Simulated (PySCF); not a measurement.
Isomers of C4H10Si, mass 86.055 u with the commonest isotopes. Computed with PBE0-D3(BJ)/def2-SVP geometry optimisation, gas phase in PySCF 2.14.0. One conformer each, none proved a minimum here; rigid rotors.

Question: Order these by rotational constant C, largest first.
A. `[CH3:1][SiH:2]1[CH2:3][CH2:4][CH2:5]1` with C1–Si2–C3–C4 -138°, Si2–C3–C4–C5 23°, C3–C4–C5–Si2 -23°, C1–Si2–C5–C4 138°
B. `[CH2:1]=[C:2]([CH3:3])[SiH2:4][CH3:5]` with C1–C2–Si4–C5 -123°
C. `[CH3:1][CH:2]1[CH2:3][SiH2:4][CH2:5]1` with C1–C2–C3–Si4 149°, C2–C3–Si4–C5 -19°, C3–Si4–C5–C2 19°, C1–C2–C5–Si4 -149°
D. `[SiH3:1][CH2:2][CH:3]1[CH2:4][CH2:5]1` with Si1–C2–C3–C4 82°
E. `[CH2:1]1[CH2:2][CH2:3][SiH2:4][CH2:5]1` with C5–C1–C2–C3 -50°, C1–C2–C3–Si4 37°, C2–C3–Si4–C5 -13°, C3–Si4–C5–C1 -13°

Answer: E (2649 MHz), A (2428 MHz), C (2325 MHz), B (2058 MHz), D (1805 MHz).

Question: Order these by radius of gyration √(Σ m r²/M), smallest first.
A. `[CH3:1][CH:2]1[CH2:3][SiH2:4][CH2:5]1` with C1–C2–C3–Si4 149°, C2–C3–Si4–C5 -19°, C3–Si4–C5–C2 19°, C1–C2–C5–Si4 -149°
B. `[SiH3:1][CH2:2][CH:3]1[CH2:4][CH2:5]1` with Si1–C2–C3–C4 82°
C. `[CH2:1]=[C:2]([CH3:3])[SiH2:4][CH3:5]` with C1–C2–Si4–C5 -123°
D. `[CH2:1]1[CH2:2][CH2:3][SiH2:4][CH2:5]1` with C5–C1–C2–C3 -50°, C1–C2–C3–Si4 37°, C2–C3–Si4–C5 -13°, C3–Si4–C5–C1 -13°

Answer: D (1.536 Å), A (1.632 Å), C (1.759 Å), B (1.847 Å).

Question: Order these by out-of-plane moment Σ m c² = (Ia + Ib − Ic)/2, smallest first.
A. `[CH2:1]=[C:2]([CH3:3])[SiH2:4][CH3:5]` with C1–C2–Si4–C5 -123°
B. `[CH3:1][SiH:2]1[CH2:3][CH2:4][CH2:5]1` with C1–Si2–C3–C4 -138°, Si2–C3–C4–C5 23°, C3–C4–C5–Si2 -23°, C1–Si2–C5–C4 138°
C. `[CH3:1][CH:2]1[CH2:3][SiH2:4][CH2:5]1` with C1–C2–C3–Si4 149°, C2–C3–Si4–C5 -19°, C3–Si4–C5–C2 19°, C1–C2–C5–Si4 -149°
D. `[SiH3:1][CH2:2][CH:3]1[CH2:4][CH2:5]1` with Si1–C2–C3–C4 82°

Answer: C (11.95 u·Å²), D (13.73 u·Å²), B (18.05 u·Å²), A (20.69 u·Å²).

| SMILES | point group | Ia (u·Å²) | Ib (u·Å²) | Ic (u·Å²) | κ | μa (D) | μb (D) | μc (D) |
| --- | --- | --- | --- | --- | --- | --- | --- | --- |
| CC1C[SiH2]C1 | Cs | 60.95 | 180.30 | 217.35 | -0.84 | 0.56 | 0.00 | 0.05 |
| [SiH3]CC1CC1 | C1 | 48.58 | 258.85 | 279.98 | -0.97 | 0.69 | 0.39 | 0.06 |
| C[SiH]1CCC1 | Cs | 67.35 | 176.93 | 208.17 | -0.83 | 0.44 | 0.00 | 0.51 |
| C1CC[SiH2]C1 | C2 | 92.41 | 122.78 | 190.77 | 0.04 | 0.70 | 0.00 | 0.00 |
| C=C(C)[SiH2]C | C1 | 86.94 | 200.00 | 245.55 | -0.75 | 0.04 | 0.75 | 0.45 |

Timing: 5 timed runs behind this (PBE0-D3(BJ)/def2-SVP geometry optimisation; inputs of 15 atoms) took 24 to 73 s of wall time each (median 55 s), on one thread of Arm Neoverse V1 or Arm Neoverse V2 (where recorded). Some hosts were shared with other jobs.
